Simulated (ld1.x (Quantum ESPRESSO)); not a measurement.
## How hard is this Hg TM potential?

ld1.x (Quantum ESPRESSO) 7.5 input, shortened:

```
&input
   title='Hg', zed=80., rel=2, dft='PBE', iswitch=3,
   config='[Xe] 4f14 5d10 6s2 6p0', rel_dist='average'
 /
 &inputp
   pseudotype=2, tm=.true., lloc=2,
   nlcc=.true., rcore=0.85
 /
3
5S  1  0   2.00   0.00  1.50  1.50  0.0
5P  2  1   6.00   0.00  1.70  1.70  0.0
5D  3  2  10.00   0.00  2.35  2.35  0.0
 &test
   configts(1)='5s2 5p6 5d10 6s2 6p0'
 /
```

Open shells are filled in proportion to 2j + 1 (rel_dist='average').

Occupied shells without a wave of their own: 6s. They enter only through the test configuration that unscreens the potential, and ld1.x also counts them in the model core charge.

The pseudo-atom Hamiltonian at the reference potential is diagonalised in spherical Bessel functions j_l(qr) that vanish at 20 bohr, with q² up to the cutoff. All-electron valence levels (Ry): 5s -8.6642, 6s -0.5019, 5p1/2 -5.8707, 6p1/2 -0.1142, 5p3/2 -4.5281, 6p3/2 -0.0661, 5d3/2 -0.8081, 5d5/2 -0.6733.

Q: How do the lowest levels (Ry) of each channel move with the cutoff, and are there ghosts?

A:

```tsv
cutoff (Ry)	s #1	s #2	p1/2 #1	p1/2 #2	p3/2 #1	p3/2 #2	p3/2 #3	d3/2 #1	d5/2 #1	d5/2 #2	f #1	f #2	Σ f·Δε (mRy)
8	-8.2117	-0.3230	-3.3865	-0.0204	-2.9889	-0.0154	0.0734	0.0384	0.0384	0.0879	0.1158	0.2443	19867.0
15	-8.4062	-0.3335	-5.2328	-0.0695	-4.2711	-0.0484	0.0612	-0.3232	-0.3232	0.0702	0.1158	0.2442	7019.8
21	-8.4786	-0.3580	-5.6715	-0.0954	-4.4776	-0.0598	0.0584	-0.6030	-0.6030	0.0691	0.1158	0.2442	2324.0
35	-8.6334	-0.4087	-5.8681	-0.1208	-4.5258	-0.0661	0.0570	-0.7216	-0.7216	0.0688	0.1158	0.2442	142.2
50	-8.6564	-0.4195	-5.8698	-0.1217	-4.5275	-0.0661	0.0569	-0.7252	-0.7252	0.0688	0.1158	0.2442	27.8
70	-8.6604	-0.4212	-5.8706	-0.1217	-4.5281	-0.0662	0.0569	-0.7253	-0.7253	0.0688	0.1158	0.2442	11.6
90	-8.6638	-0.4226	-5.8707	-0.1217	-4.5281	-0.0662	0.0569	-0.7253	-0.7253	0.0688	0.1158	0.2442	1.3
120	-8.6641	-0.4227	-5.8707	-0.1217	-4.5281	-0.0662	0.0569	-0.7253	-0.7253	0.0688	0.1158	0.2442	0.5
400	-8.6643	-0.4228	-5.8707	-0.1217	-4.5281	-0.0662	0.0569	-0.7253	-0.7253	0.0688	0.1158	0.2442	0.0
```

Result: no extra level below or beside the all-electron valence levels (s, p1/2, p3/2, d3/2, d5/2, f tested); 10 mRy is reached at 80 Ry and 1 mRy at 100 Ry.

The potential misses its own reference levels by up to 1.1 eV, so it is not fit for use. ld1.x takes every shell without a wave as core, so the model core holds the 6s electrons as well and exchange and correlation see them twice. This cancels in the reference configuration, but the file is broken for other ones, and its errors say nothing about a proper core correction. Its largest configuration-test error is +3547 meV.

Cost: the calculation behind this took 4.7 s of wall time on one thread (processor not recorded).
